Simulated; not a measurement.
Ga2(mu-NH2)2(Cl)4 (Cl4Ga2H4N2), SMILES [Cl][Ga]([Cl])[NH2].[Cl][Ga]([NH2])[Cl] (of the two monomers; the molecule is their bridged dimer), neutral, multiplicity 1.

Geometry: B3LYP-D3(BJ)/def2-SVP. The isomer is the one that the SMILES or the coordinates give; other isomers of the formula were not compared. One conformer was computed; it need not be the lowest.

Two levels are set side by side: PBE/def2-SVPD and PBE0/def2-SVPD. Energy differences of separate SCF runs at the same geometry; the states with an electron removed or added have multiplicity 2 and 2. Differences are taken from unrounded values.

```
quantity                            PBE0   PBE  PBE minus PBE0
---------------------------------  -----  ----  --------------
vertical ionisation energy (eV)    10.67  9.89           -0.77
vertical singlet–triplet gap (eV)   6.47  5.40           -1.07
```
